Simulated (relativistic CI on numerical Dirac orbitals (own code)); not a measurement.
**Slater and spin-orbit integrals, Fr64+**

Method of calculation: Dirac-Coulomb-Breit CI, KLI orbitals optimised for each configuration, model QED (radiative potential, 1s self-energy scaled to tabulated hydrogen-like ionisation energies), unscaled Slater integrals (own radial code, finite nucleus).

Slater integrals F^k, G^k are unscaled and averaged over j, outside the closed core [Ne]; ζ comes from projecting the Hamiltonian with its Breit term on Σ l·s of the shell.

- 3s2 3p6 3d5: F^2(3d,3d) = 736410, F^4(3d,3d) = 475900, ζ(3d) = 498200 cm⁻¹; <r>(3d) = 0.1388, <r^2>(3d) = 0.02232 (bohr units).
- 3s2 3p5 3d6: ζ(3p) = 3.9045e+06, F^2(3d,3d) = 735620, F^4(3d,3d) = 475370, F^2(3p,3d) = 636990, G^1(3p,3d) = 674930, G^3(3p,3d) = 450790, ζ(3d) = 495110 cm⁻¹; <r>(3p) = 0.1539, <r^2>(3p) = 0.02757, <r>(3d) = 0.139, <r^2>(3d) = 0.02236 (bohr units).
- 3s2 3p4 3d7: F^2(3p,3p) = 628530, ζ(3p) = 3.9032e+06, F^2(3d,3d) = 734810, F^4(3d,3d) = 474820, F^2(3p,3d) = 636630, G^1(3p,3d) = 674980, G^3(3p,3d) = 450700, ζ(3d) = 492030 cm⁻¹; <r>(3p) = 0.154, <r^2>(3p) = 0.0276, <r>(3d) = 0.1391, <r^2>(3d) = 0.0224 (bohr units).

Question: Give the Racah parameters of the d shell in 3s2 3p6 3d5.

Answer: B = F²/49 − 5F⁴/441 = 9633 cm⁻¹ and C = 35F⁴/441 = 37770 cm⁻¹.

Averages of the first 10 configurations, taken without configuration mixing, which lowers the lowest level and can move excited configurations by several eV; other configurations of the list can lie among them:

| Configuration | Parity | States | Average energy above the lowest level (eV) |
| --- | --- | --- | --- |
| 3s2 3p6 3d5 | even | 252 | 318.6 |
| 3s2 3p5 3d6 | odd | 1260 | 1063.1 |
| 3s2 3p4 3d7 | even | 1800 | 1818.1 |
| 3s 3p6 3d6 | even | 420 | 1848.4 |
| 3p6 3d7 | even | 120 | 3392.0 |
| 3s 3p5 3d7 | odd | 1440 | 2591.0 |
| 3s2 3p6 3d4 4s | even | 420 | 3065.5 |
| 3s2 3p6 3d4 4p | odd | 1260 | 3366.2 |
| 3s2 3p4 3d6 4s | even | 6300 | 4541.0 |
| 3s2 3p5 3d5 4s | odd | 3024 | 3798.0 |

The calculation behind this took 0.99 s of wall time on one thread (processor not recorded).
